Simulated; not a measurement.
Program: an electronic-structure code. Geometries: PBE0-D4/def2-TZVP. ΔE: electronic, gas phase. CCSD(T)/CBS adds triple-zeta CCSD(T) − MP2 to the extrapolated MP2 energy (def2 sets, frozen cores). This one scheme is used for every species. DFT in def2-TZVPP. For Ga outer-core shells are correlated without core-valence functions, which leaves a few kJ/mol of doubt a bond. Scalar relativity is left out up to krypton. One conformer a species, not always the lowest.

Consider the substitution at a C–O bond: `CC[O][Ga]([F])[Cl]` + `C#CO` → `C#COCC` + `[OH][Ga]([F])[Cl]`.

Problem. Is it downhill or uphill in electronic energy at CCSD(T)/CBS, and by how much? (An estimate is asked.)

Solution. Computed: Downhill: ΔE = -0.19 eV.

Problem. What do these levels give: PBE, MP2/def2-TZVPP, HF/def2-QZVPP, MP2/def2-QZVPP, MP2/CBS(def2), CCSD/CBS(def2)? (Estimate.)

Solution. Computed: PBE -0.19, MP2/def2-TZVPP -0.22, HF/def2-QZVPP -0.22, MP2/def2-QZVPP -0.23, MP2/CBS(def2) -0.23, CCSD/CBS(def2) -0.19 eV.

Largest T1 diagnostic among the species: 0.014.

Wall-clock times of runs on species here: PBE0-D4/def2-TZVP vibrational analysis (3 runs), 10 s to 2 min each. They ran on 2 to 4 threads of AMD EPYC 7R13 or Arm Neoverse V2 (where recorded), plus one NVIDIA H100 GPU for one of the runs. Some shared hosts and GPUs; development build.
